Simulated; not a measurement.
Reaction (ligand exchange at the Si–C bond): `[F][AlH][CH](F)[SiH3]` + `[SiH3]C[AsH2]` → `[SiH3]C[AsH][SiH3]` + `F[CH2][AlH][F]`

Isolated molecules relaxed with PBE0-D4/def2-TZVP; ΔE leaves out vibrations. CCSD(T)/CBS adds triple-zeta CCSD(T) − MP2 to the extrapolated MP2 energy (def2 sets, frozen cores). Functionals use def2-TZVPP. B3LYP here is the variant with VWN-RPA as its local correlation; programs differ in this. For As outer-core shells are correlated without core-valence functions, which leaves a few kJ/mol of doubt a bond. Scalar relativity is left out up to krypton. One conformer a species, not always the lowest.

(1) Is it downhill or uphill in electronic energy at CCSD(T)/CBS, and by how much? (Estimate.)

(2) What do these levels give: PBE-D4, r2SCAN-D4, B3LYP-D4, ωB97M-V, PBE, r2SCAN, PBE0, SCS-MP2/def2-TZVPP, CCSD(T)/def2-TZVPP, HF/CBS(def2), MP2/CBS(def2), CCSD/CBS(def2)? (Best estimate.)

Largest T1 diagnostic among the species: 0.013.

Results:

(1) The calculation gave: Downhill: ΔE = -30.9 kJ/mol.

(2) The program gave: PBE-D4 -32.4, r2SCAN-D4 -29.2, B3LYP-D4 -29.6, ωB97M-V -26.0, PBE -31.5, r2SCAN -28.9, PBE0 -33.2, SCS-MP2/def2-TZVPP -30.6, CCSD(T)/def2-TZVPP -29.7, HF/CBS(def2) -29.0, MP2/CBS(def2) -34.6, CCSD/CBS(def2) -30.8 kJ/mol.

Wall-clock times of runs on species here (7 to 13 atoms): PBE-D4/def2-TZVPP single point (4 runs), 2.4 to 3.9 s each; B3LYP-D4/def2-TZVPP single point (4 runs), 3.2 to 9 s each; wB97M-V/def2-TZVPP single point (4 runs), 12 to 20 s each; CCSD(T)/def2-TZVPP single point (4 runs), 54 s to 6.6 min each. They ran on 2 to 4 threads of Arm Neoverse V1. The hosts were shared with other jobs. The program was a development build.
